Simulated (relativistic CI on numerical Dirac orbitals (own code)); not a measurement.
# Ts⁷⁴⁺: q coefficients and field-shift factors

Method of calculation: Dirac-Coulomb-Breit CI, KLI orbitals optimised for each configuration, derivatives by finite differences, unscaled Slater integrals, QED left out (own radial code, finite nucleus).

Configurations in the expansion (outside the closed core [Ar] 3d10): 4s2 4p6 4d7, 4s2 4p6 4d6 4f, 4s2 4p5 4d8, 4s2 4p4 4d9, 4s 4p6 4d8, 4s2 4p6 4d6 5s, 4p6 4d9, 4s 4p5 4d9. Levels of other configurations are missing.

With x = (α/α₀)² − 1 an excitation energy changes as ω = ω₀ + qx; K = 2q/ω₀ is the relative enhancement. Terms are leading LS components, so labels can repeat. The field-shift factor is F = δν/δ⟨r²⟩ for the transition from the lowest level.

Lowest level 4s2 4p6 4d7 4F_9/2.

| Level | ω₀ (cm⁻¹) | q (cm⁻¹) | K | F (GHz/fm²) |
| --- | --- | --- | --- | --- |
| 4s2 4p6 4d7 2P_3/2 | 74677 | 7693 | 0.206 | -5.9 |
| 4s2 4p6 4d7 2D_5/2 | 126160 | 11380 | 0.18 | 8.07 |
| 4s2 4p6 4d7 4F_7/2 | 1519305 | 1.627e+06 | 2.14 | 698 |
| 4s2 4p6 4d7 4F_9/2 | 1558954 | 1.62e+06 | 2.08 | 701 |
| 4s2 4p6 4d7 4P_3/2 | 1578226 | 1.631e+06 | 2.07 | 703 |
| 4s2 4p6 4d7 4P_5/2 | 1595742 | 1.633e+06 | 2.05 | 701 |
| 4s2 4p6 4d7 2P_1/2 | 1598289 | 1.631e+06 | 2.04 | 688 |
| 4s2 4p6 4d7 2H_11/2 | 1614203 | 1.617e+06 | 2 | 710 |
| 4s2 4p6 4d7 2F_7/2 | 1659087 | 1.627e+06 | 1.96 | 706 |
| 4s2 4p6 4d7 2F_5/2 | 1674013 | 1.626e+06 | 1.94 | 707 |
| 4s2 4p6 4d7 2D_3/2 | 1789866 | 1.634e+06 | 1.83 | 717 |
| 4s2 4p6 4d7 4F_5/2 | 3080088 | 3.253e+06 | 2.11 | 1400 |
| 4s2 4p6 4d7 4P_3/2 | 3107463 | 3.258e+06 | 2.1 | 1390 |
| 4s2 4p6 4d7 2H_9/2 | 3140364 | 3.246e+06 | 2.07 | 1410 |
| 4s2 4p6 4d7 4P_1/2 | 3142658 | 3.258e+06 | 2.07 | 1380 |
| 4s2 4p6 4d7 2G_7/2 | 3150988 | 3.247e+06 | 2.06 | 1400 |
| 4s2 4p6 4d6 4f 4G°_9/2 | 3173973 | 24300 | 0.0153 | 898 |
| 4s2 4p6 4d6 4f 4H°_11/2 | 3219848 | 26020 | 0.0162 | 904 |
| 4s2 4p6 4d6 4f 4F°_7/2 | 3220716 | 31770 | 0.0197 | 904 |
| 4s2 4p6 4d6 4f 4D°_5/2 | 3244008 | 31190 | 0.0192 | 906 |
| 4s2 4p6 4d6 4f 4D°_3/2 | 3250800 | 29630 | 0.0182 | 906 |
| 4s2 4p6 4d6 4f 4D°_1/2 | 3253335 | 32880 | 0.0202 | 907 |
| 4s2 4p6 4d6 4f 2I°_13/2 | 3273710 | 16390 | 0.01 | 906 |

At this charge energies of transitions that change n are usually good to better than 1 %, and those within a shell (Δn = 0) to a few per cent.
